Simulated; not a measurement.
Results of a calculation; reference values are marked as such.
Sg3.4+, 102.6 electrons, occupied as [Ar] 3d(up 5, down 4.6) 4s2 4p6 4d10 4f14 5s2 5p6 5d10 5f14 6s2 6p6 6d3 (fractional occupations, a model configuration).

Level of theory: scalar-relativistic Kohn-Sham, LDA (Slater exchange, Perdew-Wang correlation), spin-polarised, spherical densities, finite nucleus; open shells are filled with parallel spins first (spin-orbit coupling, left out, can overturn this in heavy ions); Fermi nuclear charge, rms radius 5.97 fm (estimated from 0.836 A^(1/3) + 0.57 fm) (a radial shooting solver on a logarithmic mesh with Libxc functionals).

Energy parts (eV):
total: -1098083.28
kinetic: 1391068.76
electron-nucleus: -2866820.53
Hartree: 393778.51
exchange-correlation: -16110.03

Orbitals (lengths in bohr, moments of r in powers of bohr; r(max) is where P^2 peaks; r(90%) holds 90 % of the orbital's charge):
orbital,occ.,eigenvalue (eV),r(90%),<r^4>,r(max)
1s up,1,-165676.2,0.0205,8.816e-08,0.006082
1s down,1,-165676.1,0.0205,8.816e-08,0.006082
2s up,1,-32915.91,0.0719,0.00001114,0.03816
2s down,1,-32913.85,0.0719,0.00001114,0.03816
2p up,3,-25691.25,0.0734,0.00001216,0.03433
2p down,3,-25689.31,0.0734,0.00001216,0.03433
3s up,1,-8728.188,0.174,0.0003918,0.1094
3s down,1,-8725.627,0.174,0.0003919,0.1094
3p up,3,-6780.759,0.189,0.0005352,0.1161
3p down,3,-6778.427,0.189,0.0005355,0.1161
3d up,5,-5457.646,0.179,0.0004233,0.09562
3d down,4.6,-5454.787,0.179,0.0004236,0.09563
4s up,1,-2438.352,0.361,0.007391,0.2421
4s down,1,-2437.758,0.361,0.007394,0.2421
4p up,3,-1804.911,0.402,0.01128,0.2662
4p down,3,-1804.412,0.402,0.01128,0.2662
4d up,5,-1299.370,0.423,0.01367,0.2684
4d down,5,-1298.834,0.423,0.01367,0.2684
4f up,7,-808.8180,0.419,0.01286,0.2268
4f down,7,-808.2313,0.419,0.01288,0.2269
5s up,1,-619.3105,0.709,0.1119,0.4857
5s down,1,-619.0184,0.709,0.1120,0.4857
5p up,3,-410.8991,0.817,0.1970,0.5493
5p down,3,-410.6470,0.818,0.1970,0.5494
5d up,5,-231.3005,0.951,0.3565,0.6069
5d down,5,-231.0398,0.950,0.3556,0.6071
6s up,1,-126.4160,1.52,2.339,0.9927
6s down,1,-125.5921,1.51,2.296,0.9909
6p up,3,-75.2900,1.93,5.975,1.208
6p down,3,-73.8486,1.91,5.823,1.202
5f up,7,-66.4753,1.31,1.304,0.6957
5f down,7,-65.9946,1.30,1.260,0.6954
6d up,3,-35.3932,2.80,26.01,1.626
6d down,0,-33.3892,2.82,26.91,1.612

The highest occupied level is 6d up at -35.393 eV. The density falls to 0.001 e/bohr^3 at r = 3.52 bohr. The spin density at the nucleus is -97.4 e/bohr^3 (1s -16.4, 2s -133.9, 3s 90.3, 4s 32.3, 5s 8.0, 6s -77.7). Summed over all electrons, <r^2> = 49.57 bohr^2, which gives a Langevin (diamagnetic) susceptibility term of -39.3 x 10^-6 cm^3/mol. The electron density at the nucleus is 2.33e+07 e/bohr^3 (large components only).

The run behind this took 0.38 s of wall time on one thread (processor not recorded).
